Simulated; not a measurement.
C2H2N3, SMILES [N]1C=NC=N1, multiplicity 2.

Geometry: PBE0-D3(BJ)/def2-SVP. The isomer is the one that the SMILES or the coordinates give; other isomers of the formula were not compared.

Two levels are set side by side: PBE/def2-SVPD and PBE0/def2-SVPD. Energy differences of separate SCF runs at the same geometry; the states with an electron removed or added have multiplicity 3 and 1. Differences are taken from unrounded values.

```json
[
 {"quantity": "vertical ionisation energy (eV)", "PBE": "10.37"},
 {"quantity": "vertical electron affinity (eV)", "PBE": "2.98"}
]
```

Question: These are the PBE values. What does PBE0 give? (The exact figures need the calculation; the answer reports its results.)

Answer: 
| quantity | PBE0 | PBE minus PBE0 |
|---|---|---|
| vertical ionisation energy (eV) | 10.36 | 0.01 |
| vertical electron affinity (eV) | 3.18 | -0.20 |
